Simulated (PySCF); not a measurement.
## How methods differ on the ionisation energy of Po²⁺

Po²⁺ [Xe] 4f14 5d10 6s2 6p2 (3P) → Po³⁺ [Xe] 4f14 5d10 6s2 6p1 (2P), as a difference of total energies. Calculation: PySCF 2.14, in aug-cc-pwCVDZ-PP with ECP60MDF (6s5p4d1f, 48 functions); a scalar-relativistic core potential. Correlated levels: valence: 5s2 5p6 5d10 frozen; valence and next inner shell: nothing frozen outside the core potential. The calculations carry no spin-orbit coupling.

```json
{"method": "UHF", "ionisation energy (eV)": "25.566"}
{"method": "LDA", "ionisation energy (eV)": "26.328"}
{"method": "PBE", "ionisation energy (eV)": "26.092"}
{"method": "PBE0", "ionisation energy (eV)": "26.155"}
{"method": "r2SCAN", "ionisation energy (eV)": "26.237"}
{"method": "HSE06", "ionisation energy (eV)": "26.139"}
{"method": "wB97M-V", "ionisation energy (eV)": "26.036"}
{"method": "r2SCANh", "ionisation energy (eV)": "26.258"}
{"method": "B3LYP", "ionisation energy (eV)": "26.174"}
{"method": "MP2 (valence)", "ionisation energy (eV)": "25.776"}
{"method": "SCS-MP2 (valence)", "ionisation energy (eV)": "25.726"}
{"method": "MP2 (valence and next inner shell)", "ionisation energy (eV)": "25.976"}
{"method": "SCS-MP2 (valence and next inner shell)", "ionisation energy (eV)": "25.854"}
```

**Question.** How much does correlation contribute at MP2 (valence and next inner shell)?

**Answer.** 25.976 − (25.566) = 0.410 eV, measured against UHF.

Spin-orbit coupling is strong in these open shells (close to jj coupling). The scalar numbers leave it out and a first-order estimate fails, so it can dominate the gap to the real levels.

Errors of the correlated levels include the incompleteness of this basis and the frozen core.

For comparison: 27.3 ± 0.7 eV (semi-empirical (NIST evaluation); NIST Atomic Spectra Database, ionization energies).
